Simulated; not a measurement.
WS2(SMe)2 (C2H6S4W) was relaxed with PBE-D4 (def2-SVP) in these states: charge +1 doublet, neutral singlet. The geometries follow in no particular order.

In the def2 sets W takes a core potential; there is no spin–orbit coupling.

A:

```xyz
13

W     0.6733   -0.8960    1.2660
S     2.4323   -0.0125    0.3856
S     1.1066   -2.1360    2.9621
S    -0.3351   -2.2712   -0.3101
C    -0.2301   -1.3145   -1.8804
H    -0.7803   -0.3580   -1.8046
H    -0.7024   -1.9399   -2.6621
H     0.8296   -1.1196   -2.1333
S    -0.7069    0.8105    2.0246
C    -0.5823    2.1087    0.7238
H     0.4522    2.5002    0.6858
H    -1.2872    2.9120    1.0120
H    -0.8697    1.7164   -0.2693
```

B:

Cartesian coordinates in Å:
```
W 0.431 -0.116 0.838
S 1.209 1.845 0.379
S 0.417 -0.310 2.993
S 1.597 -1.841 -0.087
C 2.253 -1.282 -1.714
H 1.573 -0.572 -2.217
H 2.352 -2.205 -2.318
H 3.249 -0.832 -1.544
S -1.781 -0.244 0.100
C -2.680 1.185 0.806
H -2.228 1.535 1.751
H -3.722 0.843 0.967
H -2.669 1.994 0.046
```

Problem. Judge from the bond lengths which geometry belongs to which state (an estimate).

Solution. A is the neutral singlet (W1–S4 2.322 Å, W1–S3 2.145 Å, W1–S9 2.322 Å); B is the charge +1 doublet (W1–S4 2.278 Å, W1–S3 2.163 Å, W1–S9 2.335 Å).

The restricted singlet is unstable towards broken spin symmetry in Hartree–Fock (as tested in another run); at PBE-D4/def2-SVP this wasn't settled.

Of two timed runs behind this (PBE-D4/def2-SVP relaxation; inputs of 13 atoms), the shorter took 1.9 min of wall time and the longer 2.6 min, on 2 threads of AMD EPYC 7R13. Launch command: `dft run in.yaml --threads 2 --pin off --events-out ev --progress --plain --max-ram 32768MiB --backend cpu`. The hosts were shared with other jobs. The program was a development build.
